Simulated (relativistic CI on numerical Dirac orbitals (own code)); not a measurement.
## Radial parameters of Mc LXXXIX

Computed by Dirac-Coulomb-Breit CI, separate exchange-only KLI orbitals for each configuration, model QED (radiative potential, 1s self-energy scaled to tabulated hydrogen-like ionisation energies up to Z = 110 and extrapolated), unscaled Slater integrals (own radial code, finite nucleus).

Slater integrals F^k, G^k are unscaled and averaged over j, outside the closed core [Ne]; ζ comes from projecting the Hamiltonian with its Breit term on Σ l·s of the shell.

- 3s2.3p6.3d9: ζ(3d) = 1.7354e+06 cm⁻¹; <r>(3d) = 0.1006, <r^2>(3d) = 0.01175 (bohr units).
- 3s2.3p5.3d10: ζ(3p) = 1.7313e+07 cm⁻¹; <r>(3p) = 0.1067, <r^2>(3p) = 0.01346 (bohr units).
- 3s2.3p6.3d8.4s: F^2(3d,3d) = 1.0132e+06, F^4(3d,3d) = 653350, ζ(3d) = 1.7495e+06, G^2(3d,4s) = 133090 cm⁻¹; <r>(3d) = 0.1002, <r^2>(3d) = 0.01167, <r>(4s) = 0.1969, <r^2>(4s) = 0.04401 (bohr units).

Question: Give the Racah parameters of the d shell in 3s2.3p6.3d8.4s.

Answer: B = F²/49 − 5F⁴/441 = 13270 cm⁻¹ and C = 35F⁴/441 = 51853 cm⁻¹.

Averages of the first 10 configurations, taken without configuration mixing, which lowers the lowest level and can move excited configurations by several eV; other configurations of the list can lie among them:

```tsv
Configuration	Parity	States	Average energy above the lowest level (eV)
3s2.3p6.3d9	even	10	216.8
3s2.3p5.3d10	odd	6	2316.9
3s.3p6.3d10	even	2	4943.6
3s2.3p6.3d8.4s	even	90	4613.7
3s2.3p6.3d8.4p	odd	270	5608.9
3s2.3p6.3d8.4d	even	450	6410.6
3s2.3p4.3d10.4s	even	30	8802.4
3s2.3p5.3d9.4s	odd	120	6700.8
3s2.3p6.3d7.4s2	even	120	9069.0
3s2.3p6.3d8.4f	odd	630	6809.4
```

Run time: the calculation behind this took 0.89 s on one thread (processor not recorded).
